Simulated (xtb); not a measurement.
C$_{4}$H$_{10}$BO$_{2}$, charge +1, triplet, at a GFN2-xTB geometry of the parent state (a state made from the parent by changing its charge; the spin is typed, not shown lowest).

xtb was given this input:
```
$ xtb mol.xyz --gfn 0 --chrg 1 --uhf 2 --json

# file mol.xyz
17

C      3.04296540     0.20887292    -0.76806402
C      2.32488146    -0.74345155     0.18354317
O      1.10318008    -0.22089806     0.63819686
B     -0.00591694    -0.03338243    -0.12408830
O     -1.04715054     0.53700799     0.53683855
C     -2.31650449     0.79071310    -0.00786379
C     -3.09326222    -0.49263975    -0.28674651
H      2.43096631     0.37610065    -1.65201674
H      3.21355285     1.16465728    -0.27929264
H      3.99829720    -0.21333328    -1.06775435
H      2.93689489    -0.91344580     1.07635483
H      2.16129589    -1.70981034    -0.31493109
H     -2.85075642     1.39942565     0.73011658
H     -2.22091732     1.37343548    -0.93543259
H     -2.55830446    -1.09452267    -1.01848251
H     -3.19693515    -1.07090277     0.62779440
H     -4.08122629    -0.25453973    -0.67141078
```

Question: Estimate the partial charges in atom order that xtb 6.7.1 with GFN0-xTB returns for this input.

Answer: C1 -0.45, C2 0.10, O3 -0.25, B4 0.25, O5 -0.25, C6 0.10, C7 -0.45, H8 0.22, H9 0.24, H10 0.23, H11 0.16, H12 0.13, H13 0.16, H14 0.13, H15 0.22, H16 0.24, H17 0.23

Question: Give the total energy at the level GFN0-xTB.

Answer: -547.7488 eV
